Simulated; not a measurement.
Species: Md VI. Configuration: [Rn] 5f10 (the NIST ground configuration). Method: Dirac Kohn-Sham, PBE, spin-unpolarised, spherical densities, finite nucleus; open shells are shared between the two j in proportion to 2j + 1; Fermi nuclear charge, rms radius 5.89 fm (estimated from 0.836 A^(1/3) + 0.57 fm); computed with a radial shooting solver on a logarithmic mesh with Libxc functionals.

Unscreened Slater integrals over Kohn-Sham orbitals (eV). Large and small components are both included.

F0(5f7/2,5f7/2): 25.098
F2(5f7/2,5f7/2): 12.642
F4(5f7/2,5f7/2): 8.3268
F6(5f7/2,5f7/2): 6.1419
F0(5f7/2,5f5/2): 25.384
F2(5f7/2,5f5/2): 12.785
F4(5f7/2,5f5/2): 8.4227
G2(5f7/2,5f5/2): 12.761
G4(5f7/2,5f5/2): 8.4099
G6(5f7/2,5f5/2): 6.2049
F0(5f7/2,6p3/2): 18.783
F2(5f7/2,6p3/2): 7.9308
G2(5f7/2,6p3/2): 4.4656
G4(5f7/2,6p3/2): 3.4352
F0(5f7/2,6p1/2): 20.988
G4(5f7/2,6p1/2): 4.9762
F0(5f5/2,5f5/2): 25.681
F2(5f5/2,5f5/2): 12.942
F4(5f5/2,5f5/2): 8.5312
F0(5f5/2,6p3/2): 18.883
F2(5f5/2,6p3/2): 7.8349
G2(5f5/2,6p3/2): 4.2491
G4(5f5/2,6p3/2): 3.2944
F0(5f5/2,6p1/2): 21.133
G2(5f5/2,6p1/2): 6.5009
F0(6p3/2,6p3/2): 16.289
F2(6p3/2,6p3/2): 8.9890
F0(6p3/2,6p1/2): 17.401
G2(6p3/2,6p1/2): 8.7508
F0(6p1/2,6p1/2): 18.925

Cost: the run behind this took 0.14 s (wall time) on one thread (processor not recorded).
